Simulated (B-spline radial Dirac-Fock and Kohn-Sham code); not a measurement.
## Binding energies of Bk³⁺ in different valence configurations

Level of theory: ΔSCF Dirac-Fock with Breit, self-energy and vacuum polarisation, finite nucleus, configuration average; an atomic code on a B-spline grid. Electron correlation is not included.

Reference: the tabulated ground configuration [Rn] 5f8, with 2s 25302.3 eV, 3p3/2 5021.2 eV, 3d3/2 4391.3 eV, 4s 1791.1 eV, 4p1/2 1604.4 eV, 4f7/2 533.8 eV, Kα1 112114.7 eV, Kβ1 126563.9 eV, Lα1 15304.8 eV, Lβ2 18531.4 eV.

Shifts from the reference in eV.

```csv
configuration,average energy,2s,3p3/2,3d3/2,4s,4p1/2,4f7/2,Kα1,Kβ1,Lα1,Lβ2
[Rn] 5f7 6d1,+7.67,+6.40,+6.88,+6.81,+6.83,+6.83,+6.74,-0.40,-0.86,-0.42,-0.37
[Rn] 5f6 6d2,+18.69,+13.06,+14.05,+13.92,+13.94,+13.92,+13.73,-0.83,-1.79,-0.88,-0.75
[Rn] 5f6 7s2,+22.56,+18.21,+19.07,+18.94,+18.96,+18.87,+18.66,-1.10,-1.97,-0.79,-0.53
[Rn] 5f7 7s1,+8.44,+8.81,+9.23,+9.17,+9.18,+9.15,+9.06,-0.54,-0.96,-0.38,-0.27
[Rn] 5f7 7p1,+14.97,+10.22,+10.65,+10.59,+10.59,+10.58,+10.48,-0.51,-0.93,-0.38,-0.27
```

Values without a named source are computed, but for edge energies of neutral atoms, which are taken from tables.
